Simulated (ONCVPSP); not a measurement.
How hard is this uranium (U) ONCV potential?

ONCVPSP 4.0.1 input, shortened (lines: element, Z, core and valence counts, functional; n l f; lmax; l rc ep ncon nbas qcut; lloc lpopt rc5 dvloc0; l nproj debl; icmod fcfact rcfact), PBE, scalar-relativistic:

```
  U 92.00   15    2        4      upf
    1    0    2.00
    2    0    2.00
    2    1    6.00
    3    0    2.00
    3    1    6.00
    3    2   10.00
    4    0    2.00
    4    1    6.00
    4    2   10.00
    4    3   14.00
    5    0    2.00
    5    1    6.00
    5    2   10.00
    6    0    2.00
    6    1    6.00
    5    3    3.00
    6    2    1.00
    3
    0    4.35    0.41    4    7    1.60
    1    3.65    0.03    3    6    2.30
    2    4.00    0.00    4    9    3.90
    3    1.55    0.00    4    9   12.00
    3    5    1.55    0.00
    0    2    3.30
    1    2    1.00
    2    2    3.40
    3    0    1.30
    3    5.25    1.65
```

In the s channel the program set the typed energies aside and used -0.548, 2.752 Ha. In the p channel the program set the typed energies aside and used 0.050, 1.050 Ha.

For each optimised wave give the share of its norm inside rc, the residual kinetic energy above qcut (Ha) and the cutoffs (Ha) for errors of 10, 1, 0.1 and 0.01 mHa per electron.

```tsv
wave	norm inside rc	residual KE	10 mHa	1 mHa	0.1 mHa	0.01 mHa
s projector 1	0.788	2.8e-03	0.8	2.6	6.0	7.5
s projector 2	0.167	4.6e-01	8.2	9.7	14.4	23.3
p projector 1	0.241	1.8e-04	1.5	2.3	3.1	7.1
p projector 2	0.179	3.0e-02	3.0	5.4	8.9	13.2
6d	0.887	9.8e-08	3.4	4.6	5.5	6.4
d projector 2	0.171	1.1e-04	5.2	5.9	8.3	22.8
5f	0.644	6.0e-08	40.1	49.1	56.4	62.0
```

The occupied waves need 49 Ha and 56 Ha for 1 and 0.1 mHa. Note: ghosts flagged at negative energy: s at -270.5 eV, p at -231.7 eV (a further GHOST(-) flag falls on a real empty level of the atom); GHOST(+) flagged for p at 4.6 eV, d at 76.4 eV. A true bound ghost makes a file unfit for plane-wave use. 1 of 4 tests not solved or not reliable.

The ONCVPSP run behind this took 9 s on one thread (processor not recorded).
